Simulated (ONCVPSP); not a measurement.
Building the ONCV potential for Sc (PBE, fully relativistic).

The input file (ONCVPSP 4.0.1):

```
# ATOM AND REFERENCE CONFIGURATION
# atsym  z   nc   nv     iexc    psfile
  Sc 21.00    5    2        4      upf
#
#   n    l    f
    1    0    2.00
    2    0    2.00
    2    1    6.00
    3    0    2.00
    3    1    6.00
    3    2    1.00
    4    0    2.00
#
# PSEUDOPOTENTIAL AND OPTIMIZATION
# lmax
    2
#
#   l,   rc,      ep,       ncon, nbas, qcut
    0    1.10    0.00    4    9    4.80
    1    2.05    0.06    4    7    3.30
    2    2.60    0.00    3    8    5.40
#
# LOCAL POTENTIAL
# lloc, lpopt,  rc(5),   dvloc0
    4    5    0.85    0.00
#
# VANDERBILT-KLEINMAN-BYLANDER PROJECTORs
# l, nproj, debl
    0    2    1.40
    1    3    3.80
    2    3    3.90
#
# MODEL CORE CHARGE
# icmod, fcfact, rcfact
    0    0.00    0.00
#
# LOG DERIVATIVE ANALYSIS
# epsh1, epsh2, depsh
   -2.00    5.00    0.02
#
# OUTPUT GRID
# rlmax, drl
    6.00    0.01
#
# TEST CONFIGURATIONS
# ncnf
    4
# nvcnf
#   n    l    f
    2
    3    2    1.00
    4    0    1.00
#
    2
    3    2    1.00
    4    0    0.00
#
    2
    3    2    1.00
    4    0    1.50
#
    3
    3    2    1.00
    4    0    1.00
    4    1    1.00
#
```

Command:

```bash
oncvpspr.x < Sc.dat > Sc.out
```

Output (shortened: citation, most of the input echo, consistency checks and plot data are left out):

```
[... start of the log left out ...]
 for l=   0

    Fraction of norm inside rc  0.048181
    Optimizing pswf for qcut=   4.78 a_B^-1,  ecut=  11.44 Ha
    Residual kinetic energy error=  1.55D-02 Ha

    Energy error per electron        Cutoff
         Ha          eV             Ha
         0.01000     0.27211       13.37
         0.00100     0.02721       63.18
         0.00010     0.00272      235.42
         0.00001     0.00027      273.69

   Wellstate for l =  1  n =  4 kap= -2
     eigenvalue =   0.0600
     asymptotic potential =   0.5600
     half-point radius =  5.3667

   Wellstate for l =  1  n =  6 kap= -2
     eigenvalue =   3.8600
     asymptotic potential =   4.3600
     half-point radius =  3.4530

   Wellstate for l =  1  n =  7 kap= -2
     eigenvalue =   7.6600
     asymptotic potential =   8.1600
     half-point radius =  3.1977

Calculating optimized projector #   1

 for l=   1

    Fraction of norm inside rc  0.077292
    Optimizing pswf for qcut=   3.30 a_B^-1,  ecut=   5.45 Ha

optimize: ERROR ps0norm > uunorm, code will stop
```

The run stopped because the continuity conditions at rc already need more norm inside rc than the all-electron wave has, so norm conservation cannot be met.

The run took about 1.1 s on one core of a shared server CPU.
